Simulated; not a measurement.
All-electron atom: Cl V in [Ne] 3s2 4p1 (not the ground configuration). All-electron calculation, Dirac Kohn-Sham, PBEsol, spin-unpolarised, spherical densities, finite nucleus; open shells fill j = l - 1/2 first; Fermi nuclear charge, rms radius 3.3654 fm. Program: a radial shooting solver on a logarithmic mesh with Libxc functionals.

X-ray form factor f0, the Fourier transform of the density (f0(0) = 13):

sin(theta)/lambda (1/angstrom),f0 (electrons)
0.05,12.710
0.1,12.015
0.15,11.247
0.2,10.582
0.25,10.009
0.3,9.464
0.4,8.391
0.5,7.428
0.6,6.602
0.8,5.172
1,3.962
1.25,2.845
1.5,2.146
2,1.500

The run behind this took 0.06 s on one thread (processor not recorded).
